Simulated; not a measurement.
Nudged elastic band run: ClH₆OSiSn

The input (input.yaml):

```yaml
crystal:
  periodic: [false, false, false]
  atoms:
    - { symbol: Sn, position_ang: [0.047806, -0.039252, -0.454672] }
    - { symbol: H, position_ang: [-0.006063, -0.060054, 1.265951] }
    - { symbol: H, position_ang: [1.573333, 0.039907, -1.218979] }
    - { symbol: O, position_ang: [-0.933908, 1.529099, -1.183597] }
    - { symbol: H, position_ang: [-1.86878, 1.539854, -0.933884] }
    - { symbol: Cl, position_ang: [-1.078949, -2.001717, -1.180167] }
    - { symbol: Si, position_ang: [-0.020166, -0.008228, 4.47548] }
    - { symbol: H, position_ang: [-0.764565, -1.202111, 4.973144] }
    - { symbol: H, position_ang: [1.417174, -0.057344, 4.875334] }
    - { symbol: H, position_ang: [-0.664381, 1.261246, 4.923887] }
magnetization:
  spin_polarized: true
  initial_magnetization: 1
basis:
  gaussian: { orbitals: def2-SVP }
hamiltonian:
  xc: b3lyp
neb:
  order_check: false
  images: 5
  f_tol: 0.03
  max_iterations: 60
  initial_path: linear
  final_atoms:
    - { symbol: Sn, position_ang: [0.03214286, -0.06327229, -0.63212622] }
    - { symbol: H, position_ang: [0.01924744, 0.00570989, 2.85700855] }
    - { symbol: H, position_ang: [1.56654695, 0.04553438, -1.4888598] }
    - { symbol: O, position_ang: [-0.94394846, 1.55078489, -1.31623672] }
    - { symbol: H, position_ang: [-1.90799965, 1.47611198, -1.25110659] }
    - { symbol: Cl, position_ang: [-1.14718923, -1.97434832, -1.4984274] }
    - { symbol: Si, position_ang: [0.01999758, -0.00697644, 4.35118095] }
    - { symbol: H, position_ang: [-0.73528998, -1.19792182, 4.83147477] }
    - { symbol: H, position_ang: [1.42678153, -0.07187683, 4.83830428] }
    - { symbol: H, position_ang: [-0.62878804, 1.23765456, 4.85128519] }
```

Command:

```bash
$ dft run input.yaml --threads 4 --pin off --max-ram 5120MiB --backend cpu --events-out ev --progress --plain --runs-dir out
```

Output, in part (warnings, iteration lines, the closing report on the highest movable image, with atoms numbered from 0):

```
NEB end point (image 0): max|allowed force component| = 7.334e-3 eV/Å (the criterion of neb.relax_end_points is 1.000e-2)
NEB end point (image 6): max|allowed force component| = 5.832e-3 eV/Å (the criterion of neb.relax_end_points is 1.000e-2)
NEB iter   1: max|band force component| = 2.384e0 eV/Å  barrier→ = 0.9044 eV  barrier← = 1.9205 eV  Δτ_max = 0.2000 Å  (224 SCF iters)
NEB iter   2: max|band force component| = 2.150e0 eV/Å  barrier→ = 0.4220 eV  barrier← = 1.4381 eV  Δτ_max = 0.2000 Å  (171 SCF iters)
NEB iter   3: max|band force component| = 2.242e0 eV/Å  barrier→ = 0.0268 eV  barrier← = 1.0430 eV  Δτ_max = 0.1001 Å  (161 SCF iters)
NEB iter   4: max|band force component| = 8.043e-1 eV/Å  barrier→ = 0.0055 eV  barrier← = 1.0217 eV  Δτ_max = 0.0811 Å  (162 SCF iters)
NEB iter   5: max|band force component| = 1.459e-1 eV/Å  barrier→ = 0.0036 eV  barrier← = 1.0197 eV  CI = image 1  Δτ_max = 0.1669 Å  (161 SCF iters)
NEB iter   6: max|band force component| = 1.180e0 eV/Å  barrier→ = 0.0052 eV  barrier← = 1.0213 eV  CI = image 1  Δτ_max = 0.0831 Å  (156 SCF iters)
NEB iter   7: max|band force component| = 1.722e-1 eV/Å  barrier→ = 0.0051 eV  barrier← = 1.0212 eV  CI = image 1  Δτ_max = 0.0543 Å  (157 SCF iters)
NEB iter   8: max|band force component| = 2.378e-1 eV/Å  barrier→ = 0.0051 eV  barrier← = 1.0212 eV  CI = image 1  Δτ_max = 0.0271 Å  (153 SCF iters)
NEB iter   9: max|band force component| = 1.079e-1 eV/Å  barrier→ = 0.0051 eV  barrier← = 1.0212 eV  CI = image 1  Δτ_max = 0.0541 Å  (144 SCF iters)
NEB iter  10: max|band force component| = 6.605e-2 eV/Å  barrier→ = 0.0050 eV  barrier← = 1.0212 eV  CI = image 1  Δτ_max = 0.0215 Å  (155 SCF iters)
NEB iter  11: max|band force component| = 1.301e-2 eV/Å  barrier→ = 0.0050 eV  barrier← = 1.0212 eV  CI = image 1  Δτ_max = 0.0000 Å  (302 SCF iters)
Total energy: -28370.54666616 eV, -1042.5983597340 hartree
Atom 0 at     0.056560    -0.045352    -0.235719 Å, force    -0.006342    -0.004934     0.002987 eV/Å
Atom 1 at    -0.009325    -0.044728     1.507401 Å, force     0.004036     0.005311    -0.002912 eV/Å
Atom 2 at     1.587553     0.019874    -0.998313 Å, force    -0.001501     0.002203     0.001074 eV/Å
Atom 3 at    -0.917192     1.514799    -0.997230 Å, force     0.006757     0.001931    -0.003201 eV/Å
Atom 4 at    -1.858649     1.521644    -0.773163 Å, force    -0.001827    -0.003838     0.002855 eV/Å
Atom 5 at    -1.066702    -2.019168    -0.945900 Å, force    -0.000344     0.000602    -0.001766 eV/Å
Atom 6 at    -0.030577     0.004287     4.161081 Å, force    -0.000666    -0.001266    -0.000877 eV/Å
Atom 7 at    -0.778630    -1.187494     4.655801 Å, force    -0.000233    -0.000433     0.001169 eV/Å
Atom 8 at     1.401367    -0.038317     4.578527 Å, force     0.000475     0.000026     0.000334 eV/Å
Atom 9 at    -0.682904     1.275855     4.590012 Å, force    -0.000355     0.000399     0.000337 eV/Å
Dipole moment:     0.110340     0.157718     0.408219 e Å
```

The forces met the threshold. The top lies less than 8 meV above the higher end, about what the thresholds resolve: that end is a shoulder or a very shallow well. Another band between the same ends (5 images) ends at a top of the same energy, where a vibrational analysis finds 1 clearly imaginary mode.

Final band (atoms are numbered from 1 in the order of the input):

| image | path coordinate (Å) | energy (kcal/mol) | Sn1–H2 (Å) | H2–Si7 (Å) |
| --- | --- | --- | --- | --- |
| 0 | 0.00 | 0.0 | 1.72 | 3.21 |
| 1 | 0.82 | 0.1 | 1.74 | 2.65 |
| 2 | 1.32 | -1.4 | 2.04 | 2.05 |
| 3 | 1.83 | -21.2 | 2.58 | 1.54 |
| 4 | 2.33 | -23.0 | 2.94 | 1.50 |
| 5 | 2.84 | -23.4 | 3.25 | 1.49 |
| 6 | 3.34 | -23.4 | 3.49 | 1.49 |

The run took 2.9 min on 4 threads of Arm Neoverse V1, with other jobs on the host, peak memory 0.36 GiB.
